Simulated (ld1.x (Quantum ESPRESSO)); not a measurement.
**Scattering properties, TM potential for P (Z = 15)**

```
Element                 : phosphorus (P)
Generator               : ld1.x (Quantum ESPRESSO) 7.5
Type                    : norm-conserving Troullier–Martins (Kleinman–Bylander form)
Functional              : PW91
Relativity              : scalar-relativistic
Frozen core             : [He]
Valence charge          : 13
Reference configuration : 2s2 2p6 3s2 3p1 (charge +2)
Partial waves           : 2p (bound): rc 0.70 bohr; 3d channel at 0.05 Ry: rc 0.70 bohr; 2s (bound): rc 0.45 bohr
Local potential         : the s channel
Core correction         : Bessel-smoothed model core, default radius (core density twice the valence density)
```

Occupied shells without a wave of their own: 3p, 3s. They enter only through the test configuration that unscreens the potential, and ld1.x also counts them in the model core charge.

The phase is arctan(r·u′/u) with u = r·R(r), unwrapped; energies in Ry, scanned from -17 to 5 Ry. A pole is an energy at which the radial function vanishes at the test radius. The pseudo phase is shifted by a multiple of π to meet the all-electron one at the reference energy, and phase errors are pseudo minus all-electron; the curves can meet again beyond the range given. Levels narrower than the energy grid can be missing from the lists of poles.

```tsv
channel	radius (bohr)	reference energy (Ry)	poles, all-electron	poles, pseudo	unbroken range about the reference energy with phases within 0.05 rad	phase error 1 Ry above the reference energy (rad)
s	0.80	-14.53	-9.69	-9.70	the whole range	-0.000
p	0.80	-10.90	-7.28	-7.25	the whole range	+0.000
d	0.80	0.05	none	none	the whole range	+0.000
```

ld1.x takes every shell without a wave as core, so the model core holds the 3p, 3s electrons as well and exchange and correlation see them twice. This cancels in the reference configuration, but the file is broken for other ones, and its errors say nothing about a proper core correction.

Phases in the p channel:

| E (Ry) | all-electron | pseudo |
| --- | --- | --- |
| -17.00 | 1.007 | 1.009 |
| -16.52 | 0.969 | 0.971 |
| -16.04 | 0.922 | 0.924 |
| -15.56 | 0.864 | 0.866 |
| -15.08 | 0.790 | 0.792 |
| -14.60 | 0.693 | 0.696 |
| -14.12 | 0.565 | 0.567 |
| -13.64 | 0.391 | 0.394 |
| -13.16 | 0.160 | 0.162 |
| -12.68 | -0.126 | -0.124 |
| -12.20 | -0.434 | -0.433 |
| -11.72 | -0.713 | -0.713 |
| -11.24 | -0.934 | -0.934 |
| -10.76 | -1.099 | -1.099 |
| -10.28 | -1.222 | -1.222 |
| -9.80 | -1.315 | -1.315 |
| -9.32 | -1.388 | -1.387 |
| -8.84 | -1.445 | -1.444 |
| -8.36 | -1.492 | -1.490 |
| -7.88 | -1.530 | -1.529 |
| -7.40 | -1.563 | -1.562 |
| -6.92 | -1.592 | -1.590 |
| -6.44 | -1.617 | -1.615 |
| -5.96 | -1.640 | -1.637 |
| -5.48 | -1.660 | -1.657 |
| -5.00 | -1.679 | -1.676 |
| -4.52 | -1.696 | -1.693 |
| -4.04 | -1.712 | -1.708 |
| -3.56 | -1.728 | -1.723 |
| -3.08 | -1.742 | -1.738 |
| -2.60 | -1.756 | -1.751 |
| -2.12 | -1.770 | -1.764 |
| -1.64 | -1.783 | -1.778 |
| -1.16 | -1.797 | -1.790 |
| -0.68 | -1.810 | -1.803 |
| -0.20 | -1.823 | -1.815 |
| 0.28 | -1.836 | -1.828 |
| 0.76 | -1.850 | -1.841 |
| 1.24 | -1.864 | -1.853 |
| 1.72 | -1.878 | -1.867 |
| 2.20 | -1.892 | -1.880 |
| 2.68 | -1.907 | -1.894 |
| 3.16 | -1.923 | -1.908 |
| 3.64 | -1.940 | -1.923 |
| 4.12 | -1.957 | -1.938 |
| 4.60 | -1.975 | -1.954 |

The run behind this took 0.91 s on one thread (processor not recorded).
